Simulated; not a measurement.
## A barrier at the coupled-cluster level

Start structure (SiH2Cl3F, singlet), relaxed at PBE0-D4/def2-TZVP:

Si1  (-0.500, -0.474, -0.581)
H2  (0.904, -0.709, -0.935)
Cl3  (-1.666, -1.957, -1.319)
Cl4  (-0.677, -0.484, 1.464)
Cl5  (-1.126, 1.316, -1.283)
H6  (1.186, 0.946, 1.554)
F7  (1.877, 1.362, 1.099)
(Å)

The step: SiHCl₃ ([Cl][SiH]([Cl])[Cl]) + HF → SiCl₃F ([F][Si]([Cl])([Cl])[Cl]) + H₂; bonds formed: Si1–F7, H2–H6; bonds broken: Si1–H2, H6–F7. Basis: def2-TZVPP and def2-QZVPP; cores frozen in the correlated methods. Extrapolation: Hartree–Fock as exp(−7.88 √X), correlation as X^−2.97. Energies below are by CCSD(T) at an estimated basis limit (MP2 extrapolated from triple and quadruple zeta, plus CCSD(T) − MP2 in triple zeta).

(1) What are the electronic barrier and the energy of the step, from the start structure to the end structure? (To be estimated.)

T1 diagnostic: at most 0.011.

## Answers

(1) Computed: Barrier 39.59 kcal/mol; step energy -26.03 kcal/mol (downhill); reverse barrier, their difference, 65.62 kcal/mol. Barrier and step energy count from the start structure, the reverse barrier from the end structure.

The saddle point: One imaginary mode of 1086i cm⁻¹.
| pair | start (Å) | saddle (Å) | end (Å) |
| --- | --- | --- | --- |
| Si1–F7 | 3.44 | 1.89 | 1.58 |
| H2–H6 | 3.00 | 0.99 | 0.75 |
| Si1–H2 | 1.47 | 1.66 | 4.46 |
| H6–F7 | 0.93 | 1.18 | 2.78 |

Zero-point energy (harmonic, PBE0-D4): ZPE is 15.79 kcal/mol at the start and 14.20 kcal/mol at the saddle, so the barrier goes from 39.59 to 38.00 kcal/mol.

Labels in which every atom is bracketed show which atoms are joined, not bond orders.

For scale, one of the runs: CCSD(T)/def2-TZVPP, 227 basis functions (an equivalent command: `dft run in.yaml --threads 4`). The run took 98 s on 4 CPU threads (shared host), with 3.5 GiB of host memory at its peak.
